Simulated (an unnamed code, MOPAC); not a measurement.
tin(II) phthalocyanine, neutral singlet in the gas phase. In the def2 sets core potentials replace the inner electrons of Sn. The geometry has C4v symmetry (within 0.05 Å) and had no frequency check at the DFT level, so a distortion to lower symmetry isn't ruled out.

Cartesian coordinates (Å):
```xyz
57

Sn    -0.0005    -0.0002     1.6366
N      2.0091    -0.0006     0.4925
N      2.3993     2.3983     0.3203
C      2.7921     1.1248     0.3379
C      2.7917    -1.1261     0.3375
C      4.1786     0.7085     0.1112
C      4.1784    -0.7102     0.1110
C      5.3577     1.4338    -0.1117
C      5.3573    -1.4358    -0.1121
C      6.5399     0.7065    -0.3174
C      6.5396    -0.7088    -0.3178
H      5.3409     2.5334    -0.1197
H      5.3401    -2.5353    -0.1205
H      7.4862     1.2429    -0.4847
H      7.4858    -1.2454    -0.4854
N      0.0002     2.0092     0.4922
N     -2.3987     2.3995     0.3188
C     -1.1250     2.7921     0.3360
C      1.1258     2.7915     0.3367
C     -0.7085     4.1782     0.1073
C      0.7102     4.1778     0.1076
C     -1.4335     5.3570    -0.1181
C      1.4360     5.3562    -0.1174
C     -0.7060     6.5386    -0.3260
C      0.7092     6.5382    -0.3256
H     -2.5331     5.3403    -0.1266
H      2.5356     5.3388    -0.1254
H     -1.2422     7.4847    -0.4955
H      1.2461     7.4840    -0.4949
N     -2.0094     0.0004     0.4915
N     -2.3995    -2.3984     0.3183
C     -2.7923    -1.1248     0.3360
C     -2.7919     1.1260     0.3363
C     -4.1787    -0.7085     0.1087
C     -4.1785     0.7102     0.1088
C     -5.3576    -1.4337    -0.1152
C     -5.3572     1.4358    -0.1149
C     -6.5397    -0.7064    -0.3216
C     -6.5394     0.7089    -0.3215
H     -5.3408    -2.5333    -0.1235
H     -5.3400     2.5354    -0.1229
H     -7.4859    -1.2427    -0.4898
H     -7.4855     1.2456    -0.4895
N     -0.0005    -2.0093     0.4916
N      2.3985    -2.3996     0.3195
C      1.1248    -2.7922     0.3358
C     -1.1260    -2.7916     0.3353
C      0.7084    -4.1782     0.1065
C     -0.7102    -4.1779     0.1062
C      1.4336    -5.3569    -0.1189
C     -1.4359    -5.3562    -0.1195
C      0.7062    -6.5385    -0.3273
C     -0.7090    -6.5382    -0.3276
H      2.5332    -5.3402    -0.1268
H     -2.5355    -5.3389    -0.1279
H      1.2426    -7.4845    -0.4968
H     -1.2457    -7.4839    -0.4973
```
Charge 0, spin multiplicity 1.

All levels are single points at this geometry (PBE-D3(BJ)/def2-SVP); Pople sets use spherical d functions. Orbital energies aren't observables, and empty levels follow the basis.

PM6 in MOPAC gives HOMO (eV) = -6.90.

Task: Estimate the HOMO (eV) from each of these levels: B3LYP-D3(BJ)/def2-SVP in the unnamed code; PBE-D3(BJ)/def2-SVP in the unnamed code; PBE0-D3(BJ)/def2-SVP in the unnamed code; AM1 in MOPAC; PM3 in MOPAC; PM7 in MOPAC.

Result: 
| level | HOMO (eV) |
|---|---|
| B3LYP-D3(BJ)/def2-SVP in the unnamed code | -5.20 |
| PBE-D3(BJ)/def2-SVP in the unnamed code | -4.92 |
| PBE0-D3(BJ)/def2-SVP in the unnamed code | -5.38 |
| AM1 in MOPAC | -6.72 |
| PM3 in MOPAC | -7.07 |
| PM7 in MOPAC | -6.85 |
